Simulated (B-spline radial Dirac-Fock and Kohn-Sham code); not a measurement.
**The Dy-like isoelectronic sequence (66 electrons), Z = 78 to 87**

Method: Dirac-Fock energy differences between relaxed states, corrected for Breit and QED terms. Computed with a B-spline atomic structure program. Binding energies in eV, tabulated ground configurations ([Kr] 4d10 4f14 5s2 5p4 throughout). No correlation.

| ion | 3d5/2 | 4p1/2 | 4d5/2 | outermost level | NIST ionisation energy |
| --- | --- | --- | --- | --- | --- |
| Pt¹²⁺ | 2363.8 | 852.2 | 553.5 | 268.1 (5p) | 269 ± 14 |
| Au¹³⁺ | 2477.3 | 913.9 | 601.9 | 298.1 (5p) | 299 ± 15 |
| Hg¹⁴⁺ | 2594.1 | 978.1 | 652.2 | 329.4 (5p) | 332 ± 16 |
| Tl¹⁵⁺ | ? | ? | ? | ? | ? |
| Pb¹⁶⁺ | 2837.1 | 1113.8 | 758.3 | 395.9 (5p) | 401 ± 20 |
| Bi¹⁷⁺ | 2963.3 | 1185.3 | 814.2 | 431.0 (5p) | 436 ± 22 |
| Po¹⁸⁺ | 3092.7 | 1259.2 | 871.8 | 467.5 (5p) | 473 ± 24 |
| At¹⁹⁺ | 3225.1 | 1335.7 | 931.3 | 505.2 (5p) | 510 ± 30 |
| Rn²⁰⁺ | 3360.6 | 1414.7 | 992.5 | 544.2 (5p) | 550 ± 30 |
| Fr²¹⁺ | 3499.2 | 1496.1 | 1055.6 | 584.4 (5p) | 590 ± 30 |

Q: Fill in the row of Tl¹⁵⁺.

A: 3d5/2 2714.0, 4p1/2 1044.7, 4d5/2 704.3, outermost 362.0 (5p), NIST 366 ± 19 eV.

NIST's values are for the lowest levels; a dash marks a value that is missing or belongs to another shell. Their kind here: theoretical. Where a p, d or f shell is open in either ion the computed value averages over both j values and all terms, while the table refers to the lowest levels; that difference holds spin-orbit splitting (largest in heavy or highly charged ions), term energies where several electrons share open shells, and correlation, and it can reach 10 % or more.
